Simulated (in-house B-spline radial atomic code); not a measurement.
The outermost shell (largest non-relativistic mean radius) with and without relativity; Dirac values are averaged over j. Computed with an all-electron radial atomic-structure program (B-spline basis): non-relativistic Hartree-Fock and Dirac-Hartree-Fock, averages of the configuration (point nuclei without relativity, finite nuclei with it).

For ions that NIST doesn't list, the configuration is carried over from the isoelectronic series.

| ion | configuration | outermost shell | radius non-relativistic (bohr) | radius Dirac (bohr) | radius change (%) | level non-relativistic (eV) | level Dirac (eV) | spin-orbit splitting (eV) |
| --- | --- | --- | --- | --- | --- | --- | --- | --- |
| F4+ | [He] 2s2 2p1 | 2s | 0.8429 | 0.84184 | -0.12597 | -127.036 | -127.19 | - |
| At4+ | [Xe] 4f14 5d10 6s2 6p1 | 6p | 2.2718 | 2.1895 | -3.6206 | -45.700 | -47.027 | 4.539 |
| Lr4+ | [Rn] 5f13 | 6p | 1.5503 | 1.4292 | -7.8132 | -72.339 | -80.115 | 22.041 |
| Db4+ | [Rn] 5f14 6d1 | 6d | 1.9145 | 1.9684 | 2.817 | -45.277 | -43.024 | 1.3767 |
| Sg4+ | [Rn] 5f14 6d2 | 6d | 1.8424 | 1.8914 | 2.6609 | -47.510 | -45.172 | 1.6539 |
| Hs4+ | [Rn] 5f14 6d4 | 6d | 1.7175 | 1.7584 | 2.384 | -51.950 | -49.452 | 2.2692 |
| Fl4+ | [Rn] 5f14 6d9 7s1 | 7s | 2.5 | 1.9739 | -21.045 | -43.087 | -57.021 | - |

Timing: 14 timed runs behind this took 0.02 to 2.3 s of wall time each (median 0.48 s), on one thread (processor not recorded).
